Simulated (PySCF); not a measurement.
## Computed vibrations of [Tl(NC)2]−

[Tl(NC)2]− (singlet). PySCF 2.14.0, RKS B3LYP, Tl def2-SVP with ECP60, N def2-SVP, C def2-SVP; non-relativistic Hamiltonian with scalar-relativistic core potentials where named; density fitting; no spin-orbit coupling. Central differences of gradients.

```xyz
5

Tl    0.3583   -0.0249    0.0000
N    -1.2289    0.0855    1.8394
C    -1.6262    0.1131    2.9498
N    -1.2289    0.0855   -1.8394
C    -1.6262    0.1131   -2.9498
```

Run from Python with OMP_NUM_THREADS=2. Where DIIS fails, smearing, a level shift and second-order steps follow.
It took 22 s on 2 threads of Arm Neoverse V1, with other jobs on the host.

(1) What are the harmonic wavenumbers and infrared intensities?

(2) Is this a minimum?

Answers

(1) Modes are labelled in C2v; negative numbers are unstable modes, those under 60 cm⁻¹ near the noise; a finer grid moves soft modes by up to 10 cm⁻¹.
```csv
cm⁻¹,km/mol,symmetry
53,18.2,a1
76,5.6,b1
84,0.0,a2
98,1.6,b2
138,4.3,a1
251,161.6,b2
278,82.3,a1
2162,250.3,b2
2165,72.6,a1
```

(2) Yes, within the noise of the softest modes. Ideal gas at 298.15 K and 1 bar: S = 382.6 J/(mol K), Cp = 88.7 J/(mol K), H − H(0 K) = 22.3 kJ/mol (rigid rotor, harmonic modes, spin degeneracy alone; the modes under 60 cm⁻¹ make these uncertain).
